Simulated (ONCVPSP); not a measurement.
# Scattering properties, ONCV potential for aluminium

ONCVPSP 4.0.1 input, shortened (lines: element, Z, core and valence counts, functional; n l f; lmax; l rc ep ncon nbas qcut; lloc lpopt rc5 dvloc0; l nproj debl; icmod fcfact rcfact), PBEsol, scalar-relativistic:

```
  Al 13.00    3    1  -116133      upf
    1    0    2.00
    2    0    2.00
    2    1    6.00
    3    0    2.00
    2
    0    1.55    0.00    3    7    4.70
    1    1.70    0.22    4    8    5.00
    2    1.25    0.05    4    8    7.20
    4    5    1.00    0.00
    0    3    2.40
    1    2    0.30
    2    1    1.50
    3    5.00    1.75
```

In the p channel the program set the typed energies aside and used 0.050, 0.350 Ha.

The phase is arctan(r·R′/R) of the radial function R(r), unwrapped; energies in Ha, scanned from -2 to 5 Ha. A pole is an energy at which the radial function vanishes at the test radius. The pseudo phase is shifted by a multiple of π to meet the all-electron one at the reference energy, and phase errors are pseudo minus all-electron; the curves can meet again beyond the range given. Levels narrower than the energy grid can be missing from the lists of poles.

| channel | radius (bohr) | reference energy (Ha) | poles, all-electron | poles, pseudo | unbroken range about the reference energy with phases within 0.05 rad | phase error 1 Ha above the reference energy (rad) |
| --- | --- | --- | --- | --- | --- | --- |
| s | 1.57 | -0.54 | 3.52 | 3.52 | the whole range | +0.000 |
| p | 1.73 | 0.05 | 2.73 | 2.35 | below 2.4 | -0.001 |
| d | 1.27 | 0.05 | none | none | the whole range | +0.002 |

Note: ghosts flagged at negative energy: s at -110.1 eV; GHOST(+) flags only above 600 eV. A true bound ghost makes a file unfit for plane-wave use.

Phases in the s channel:

```json
{"E (Ha)": "-1.98", "all-electron": "0.994", "pseudo": "0.994"}
{"E (Ha)": "-1.62", "all-electron": "0.864", "pseudo": "0.864"}
{"E (Ha)": "-1.26", "all-electron": "0.667", "pseudo": "0.666"}
{"E (Ha)": "-0.90", "all-electron": "0.357", "pseudo": "0.356"}
{"E (Ha)": "-0.54", "all-electron": "-0.082", "pseudo": "-0.082"}
{"E (Ha)": "-0.18", "all-electron": "-0.534", "pseudo": "-0.534"}
{"E (Ha)": "0.18", "all-electron": "-0.864", "pseudo": "-0.864"}
{"E (Ha)": "0.54", "all-electron": "-1.075", "pseudo": "-1.075"}
{"E (Ha)": "0.90", "all-electron": "-1.212", "pseudo": "-1.212"}
{"E (Ha)": "1.26", "all-electron": "-1.306", "pseudo": "-1.306"}
{"E (Ha)": "1.62", "all-electron": "-1.374", "pseudo": "-1.374"}
{"E (Ha)": "1.98", "all-electron": "-1.427", "pseudo": "-1.427"}
{"E (Ha)": "2.34", "all-electron": "-1.469", "pseudo": "-1.469"}
{"E (Ha)": "2.70", "all-electron": "-1.505", "pseudo": "-1.505"}
{"E (Ha)": "3.06", "all-electron": "-1.536", "pseudo": "-1.535"}
{"E (Ha)": "3.42", "all-electron": "-1.563", "pseudo": "-1.563"}
{"E (Ha)": "3.78", "all-electron": "-1.590", "pseudo": "-1.590"}
{"E (Ha)": "4.14", "all-electron": "-1.615", "pseudo": "-1.615"}
{"E (Ha)": "4.50", "all-electron": "-1.641", "pseudo": "-1.641"}
{"E (Ha)": "4.86", "all-electron": "-1.668", "pseudo": "-1.668"}
```

Run time: the ONCVPSP run behind this took 4.9 s of wall time on one thread (processor not recorded).
